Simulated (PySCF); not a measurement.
C₃H₈BFO, SMILES FCB(C)OC.

Geometry: PBE0-D3(BJ)/def2-SVP. The geometry has at least one imaginary mode, so it is a saddle point at that level. This is a generated structure with no PubChem entry under its InChIKey; it may be hypothetical. The values are those of a single conformer.

The numbers are results of TDA-PBE/def2-SVPD run with PySCF, not measurements.

Vertical excitations. Gas-phase values at a fixed geometry.

Computed UV-visible absorptions:
| state | energy (eV) | λ (nm) | f | main pairs |
|---|---|---|---|---|
| S1 | 6.04 | 205 | 0.001 | HOMO→LUMO 99 % |
| S2 | 6.39 | 194 | 0.017 | HOMO→LUMO+1 100 % |
| S3 | 7.02 | 177 | 0.086 | HOMO−1→LUMO 78 %, HOMO−3→LUMO 18 % |
| S4 | 7.07 | 175 | 0.014 | HOMO−1→LUMO+1 90 % |
| S5 | 7.09 | 175 | 0.000 | HOMO−2→LUMO 90 % |
| S6 | 7.23 | 171 | 0.034 | HOMO→LUMO+2 98 % |
| S7 | 7.35 | 169 | 0.001 | HOMO→LUMO+3 97 % |
| S8 | 7.50 | 165 | 0.001 | HOMO−2→LUMO+1 98 % |
| S9 | 7.73 | 160 | 0.053 | HOMO−3→LUMO 41 %, HOMO→LUMO+4 29 %, HOMO−3→LUMO+1 18 %, HOMO−1→LUMO 9 % |
| S10 | 7.74 | 160 | 0.010 | HOMO−3→LUMO+1 81 % |
| T1 | 5.55 | 223 | 0 | HOMO→LUMO 100 % |
| T2 | 6.22 | 199 | 0 | HOMO−1→LUMO 93 % |
| T3 | 6.30 | 197 | 0 | HOMO→LUMO+1 99 % |
| T4 | 6.73 | 184 | 0 | HOMO−2→LUMO 99 % |
Triplets are in the Tamm–Dancoff approximation.
